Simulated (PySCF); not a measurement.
# A series of derivatives of [SiH3]O[SiH2]S[SiH2]S

Parent skeleton `[SiH3:1][O:2][SiH2:3][S:4][SiH2:5][SH:6]`; one hydrogen on atom 1 is replaced by X. Hydrogens on one atom are averaged.

Calculated, not measured (PySCF): shielding tensors at PBE0/pcSseg-1 (GIAO), GFN2-xTB structure. Equivalent nuclei averaged, one conformer, non-relativistic, isolated molecule.

Shifts are taken against calculated references (same method and geometry level): $^{29}$Si and $^{1}$H vs TMS; $^{17}$O vs H2O; CS2 for $^{33}$S.

Parent (X = H): Si1 -39.5, O2 15.9, Si3 -25.6, S4 -247.9, Si5 -23.6, S6 -260.0, H(Si1) 5.21, H(Si3) 5.54, H(Si5) 5.32 ppm. Effects are Δδ = δ(X) − δ(H), positive for deshielding.

Task: Give Δδ (ppm) for X = OH, propynyl, SH, ethynyl, CH3.

Result: 
```
       X                     SMILES    Si1     O2   Si3     S4   Si5     S6  H(Si1)  H(Si3)  H(Si5)
      OH     O[SiH2]O[SiH2]S[SiH2]S   +6.0  +48.4  -2.8   +2.2  +0.5   +1.1   -0.12   +0.06   +0.06
propynyl  CC#C[SiH2]O[SiH2]S[SiH2]S  -11.2  +23.4  +6.4  -17.7  +1.5   +7.1   -0.09   +0.11   +0.17
      SH     S[SiH2]O[SiH2]S[SiH2]S  +22.8  +23.1  +7.9  +40.3  +0.3  +64.0   +0.58   +0.20   +0.10
 ethynyl   C#C[SiH2]O[SiH2]S[SiH2]S  -12.4  +19.7  -0.1   +0.5  -0.4   -0.6   +0.03   +0.03   +0.00
     CH3     C[SiH2]O[SiH2]S[SiH2]S  +24.5  +18.0  -0.7   +4.7  -0.4   +1.9   +0.05   -0.02   +0.01
```

Task: Which position responds most, and to which substituents?

Result: S6: from -0.6 ppm with ethynyl to +64.0 ppm with SH.

Experimental scales use liquid or dissolved standards, which lie at an offset from isolated H2O (liquid H2O: subtract about 36 ppm).

Timing: 6 timed runs behind this (PBE0/pcSseg-1 NMR shielding; inputs of 14 to 19 atoms) took 45 to 84 s of wall time each (median 59 s), on one thread of Arm Neoverse N1 or Arm Neoverse V1. The hosts were shared with other jobs, which can slow a run.
